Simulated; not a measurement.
Reactions of `C=[C](I)[In]([OH])[Cl]`.

Calculated with an electronic-structure code (gas phase, PBE0-D4/def2-TZVP geometries, no zero-point term in ΔE). CCSD(T)/CBS adds triple-zeta CCSD(T) − MP2 to the extrapolated MP2 energy (def2 sets, frozen cores). This one scheme is used for every species, atoms too. Functionals use def2-TZVPP. Open shells (•) are unrestricted, without spin–orbit coupling. Spin–orbit coupling would lower the free atoms: a little for C, Cl, O; strongly for I, In. def2 core potentials past Kr. Bonds to Br, I, In are less sure, by a few kJ/mol each and by 10 to 20 or more in all where they break to atoms, as the def2 sets lack core-valence functions. Scalar relativity is left out up to krypton. Each species was taken in one conformer, which may not be the lowest. Close contacts that the SMILES don't draw, and that count in the energies: Al···I 2.94 Å in `C=C(I)[CH2][AlH2]`.

```tsv
reaction	HF/CBS(def2) (eV)	PBE-D4 (eV)	CCSD/CBS(def2) (eV)	CCSD(T)/CBS(def2) (eV)
`C=[C](I)[In]([OH])[Cl]` + `CBO` → `[OH][In]([OH])[Cl]` + `C=C(I)BC`	0.91	0.89	0.91	0.91
`C=[C](I)[In]([OH])[Cl]` + H₂S → `C=C(S)I` + `[OH][InH][Cl]`	0.38	0.23	0.41	0.41
`C=[C](I)[In]([OH])[Cl]` + `CNC` → `C[N](C)[In]([OH])[Cl]` + `C=CI`	-0.09	-0.06	-0.12	-0.11
`C=[C](I)[In]([OH])[Cl]` + `C[CH2][AlH2]` → `[CH3][In]([OH])[Cl]` + `C=C(I)[CH2][AlH2]`	-0.20	-0.57	-0.42	-0.46
`C=[C](I)[In]([OH])[Cl]` + `C=CBr` → `[OH][In]([Cl])[Br]` + `C=CC(=C)I`	-2.05	-1.78	-1.84	-1.81
`C=[C](I)[In]([OH])[Cl]` + H₂S → `[OH][In]([SH])[Cl]` + `C=CI`	-1.13	-0.96	-0.95	-0.91
`C=[C](I)[In]([OH])[Cl]` + H–F → `C=C(F)I` + `[OH][InH][Cl]`	0.51	0.55	0.83	0.88
`C=[C](I)[In]([OH])[Cl]` + H₂ → `[OH][InH][Cl]` + `C=CI`	-0.67	-0.32	-0.34	-0.25
`C=[C](I)[In]([OH])[Cl]` → 2 C• + Cl• + 3 H• + I• + In• + O•	21.51	32.56	31.04	31.86
`C=[C](I)[In]([OH])[Cl]` + HCl → `[OH][In]([Cl])[Cl]` + `C=CI`	-1.46	-1.09	-1.13	-1.07
```

Largest T1 diagnostic: 0.016, for `[OH][In]([OH])[Cl]`.

Wall times of runs on species here (2 to 13 atoms): PBE0-D4/def2-TZVPP single point (22 runs), 0.05 to 4.1 s each on 2 to 4 threads, plus one NVIDIA H100 GPU for 2 of the runs; PBE0-D4/def2-TZVP vibrational analysis (17 runs), 0.15 s to 4 min each on 2 to 4 threads, plus one NVIDIA H100 GPU for one of the runs. They ran on various AMD EPYC, Arm Neoverse and Intel Xeon processors (where recorded). Some hosts and some GPUs were shared, and the program was a development build.
